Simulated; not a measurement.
`OCCOCCO` + `C#C[SiH3]` → `C#C[SiH2]CO` + `COCCO`  (formal exchange of groups at a C–C bond)

Computed with an electronic-structure code on PBE0-D4/def2-TZVP structures; ΔE is electronic, products minus reactants. CBS: MP2 limit from def2 TZ/QZ plus the TZ coupled-cluster correction, frozen cores. Functionals use def2-TZVPP. Each species was taken in one conformer, which may not be the lowest.

CCSD(T)/CBS gives -2.1 kcal/mol.

Problem. Another level gave -1.2 kcal/mol. Which?
A. PBE-D4/def2-TZVPP
B. CCSD/def2-TZVPP
C. HF/def2-TZVPP
D. PBE0-D4/def2-TZVPP

Solution. B. CCSD/def2-TZVPP -1.2, PBE0-D4 -3.0, PBE-D4 -3.9, HF/def2-TZVPP 0.7 kcal/mol.

Largest T1 diagnostic among the species: 0.013.

In def2-TZVPP, CCSD(T) changes the Hartree–Fock value by −2.3 kcal/mol (the triples alone add −0.4 kcal/mol) and MP2 changes it by −2.9 kcal/mol. From PBE to PBE0 (25 % exact exchange), in def2-TZVPP and without D4, ΔE moves by +0.9 kcal/mol.

CCSD(T)/CBS has its own doubt, a few kJ/mol and more with outer-core shells, so smaller differences from it don't rank the levels.

Wall times of runs on species here: PBE0-D4/def2-TZVP vibrational analysis (2 runs), 29 s to 2.9 min each. They ran on 2 to 4 threads of virtual AMD Turin (where recorded). Some shared hosts; development build.
